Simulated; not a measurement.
The numbers below are computed, except where a source is named.
At36+, 49 electrons, occupied as [Kr] 4d10 4f3. Level of theory: Dirac Kohn-Sham, PBEsol, spin-unpolarised, spherical densities, point nucleus; open shells are shared between the two j in proportion to 2j + 1 (a radial shooting solver on a logarithmic mesh with Libxc functionals).

Spin-orbit splittings of the eigenvalues, e(l+1/2) - e(l-1/2), with zeta = 2 splitting/(2l+1) and mean radii in bohr:

shell	occ.	splitting (eV)	zeta (eV)	<r> j=l-1/2	<r> j=l+1/2
2p	6	2599	1733	0.05197	0.06127
3p	6	591.7	394.4	0.1553	0.1718
3d	10	124.4	49.77	0.1489	0.1538
4p	6	170.9	113.9	0.3430	0.3708
4d	10	34.45	13.78	0.3623	0.3702
4f	3	9.681	2.766	0.3444	0.3478

Run time: the run behind this took 0.17 s of wall time on one thread (processor not recorded).
